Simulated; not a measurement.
Input (CCSD(T)/def2-TZVPPD):
A basis named .json is the Basis Set Exchange file of that set.

Input:
```yaml
crystal:
  periodic: [false, false, false]
  atoms:
    - {symbol: Sr, position_ang: [-0.00000000, -0.00000000, -0.42582728]}
    - {symbol: O, position_ang: [0.00000000, 0.00000000, 1.69169827]}
    - {symbol: H, position_ang: [0.00000000, 0.00000000, 2.64785055]}
basis:
  gaussian:
    orbitals: def2-TZVPPD.json
total_charge: 1
magnetization: {spin_polarized: false}
correlation: {method: ccsd_t, electrons: outside_noble_gas}
```

End of the output:

```
reference -2876.29811123 eV, -105.7020059629 hartree; 4, 4 occupied and 88, 88 virtual orbitals, 594 factors
second order -7.42573301 eV of doubles, -0.00000000 eV of singles
coupled cluster: 0.21 GiB planned
cycle   1  -7.16048651 eV  change    2.7e-1 eV  update   7.4e-2
cycle   2  -7.32685948 eV  change   -1.7e-1 eV  update   2.7e-2
cycle   3  -7.37866075 eV  change   -5.2e-2 eV  update   1.0e-2
cycle   4  -7.37608762 eV  change    2.6e-3 eV  update   3.1e-3
cycle   5  -7.37412000 eV  change    2.0e-3 eV  update   1.1e-3
cycle   6  -7.37430540 eV  change   -1.9e-4 eV  update   4.7e-4
cycle   7  -7.37433927 eV  change   -3.4e-5 eV  update   1.3e-4
cycle   8  -7.37425788 eV  change    8.1e-5 eV  update   5.2e-5
cycle   9  -7.37424613 eV  change    1.2e-5 eV  update   1.4e-5
cycle  10  -7.37425018 eV  change   -4.0e-6 eV  update   4.7e-6
perturbative correction -0.26938567 eV, -0.0098997407 hartree
Total energy: -2883.94174708 eV, -105.9829043992 hartree
```
